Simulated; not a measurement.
All-electron atom: the manganese ion Mn2+ in [Ne] 3s2 3p5 3d5 4s1 (not the ground configuration).

Method: scalar-relativistic Kohn-Sham, exchange-only B88, spin-polarised, spherical densities, finite nucleus; open shells are filled with parallel spins first; Fermi nuclear charge, rms radius 3.7057 fm; computed with a radial shooting solver on a logarithmic mesh with Libxc functionals.

Energy parts (hartree):
total: -1155.08446
kinetic: 1168.78893
electron-nucleus: -2738.15405
Hartree: 465.09716
exchange: -50.81650

Orbitals (lengths in bohr, moments of r in powers of bohr; <r^-3> diverges for s and p1/2):
1s up: occ. 1; eigenvalue (hartree) -237.3904
1s down: occ. 1; eigenvalue (hartree) -237.3716
2s up: occ. 1; eigenvalue (hartree) -28.31984
2s down: occ. 1; eigenvalue (hartree) -28.20882
2p up: occ. 3; eigenvalue (hartree) -24.14937; <r^-3> 418.7
2p down: occ. 3; eigenvalue (hartree) -24.05491; <r^-3> 420.6
3s up: occ. 1; eigenvalue (hartree) -4.15317
3s down: occ. 1; eigenvalue (hartree) -3.83826
3p up: occ. 3; eigenvalue (hartree) -2.99559; <r^-3> 53.58
3p down: occ. 2; eigenvalue (hartree) -2.68746; <r^-3> 52.21
3d up: occ. 5; eigenvalue (hartree) -1.19076; <r^-3> 4.791
3d down: occ. 0; eigenvalue (hartree) -0.90319; <r^-3> 4.538
4s up: occ. 1; eigenvalue (hartree) -0.82285
4p up: occ. 0; eigenvalue (hartree) -0.59499; <r^-3> 5.357

The highest occupied level is 4s up at -22.391 eV. The configuration is held as typed, so some empty levels lie below it. The spin density at the nucleus is 8.266 e/bohr^3 (1s -0.480, 2s -2.625, 3s 1.611, 4s 9.760). Summed over all electrons, <r^2> = 20.58 bohr^2, which gives a Langevin (diamagnetic) susceptibility term of -16.3 x 10^-6 cm^3/mol. Spin moment in Bohr magnetons: 7. The electron density at the nucleus is 1.328e+04 e/bohr^3 (large components only).

Run time: the calculation behind this took 0.16 s (wall time) on one thread (processor not recorded).
